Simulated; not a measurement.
Results at the PBE0-D4/def2-TZVP geometry: HOMO–LUMO gap (PBE/def2-TZVPP) 3.94 eV; HOMO–LUMO gap (B3LYP/def2-TZVPP) 5.62 eV; LUMO energy (PBE0/def2-TZVPP) -0.58 eV.

(1) Which molecule gave them?
A. `C=CC#N`
B. `OC1=NC[SiH2]1`
C. `[SiH3][SiH]1NC[SiH2]1`
D. `[SiH3]C1[SiH2]N[SiH2]1`

Answers

(1) C. The others give `C=CC#N`: 4.66, 6.30, -1.71; `[SiH3]C1[SiH2]N[SiH2]1`: 4.96, 6.69, -0.44; `OC1=NC[SiH2]1`: 4.55, 6.50, -0.18.

B3LYP here is the variant with VWN-RPA as its local correlation; programs differ in this.

Wall times of runs on species here: PBE0-D4/def2-TZVP relaxation (4 runs), 7 to 71 s each. They ran on 4 threads of Arm Neoverse V1. Shared hosts; development build.
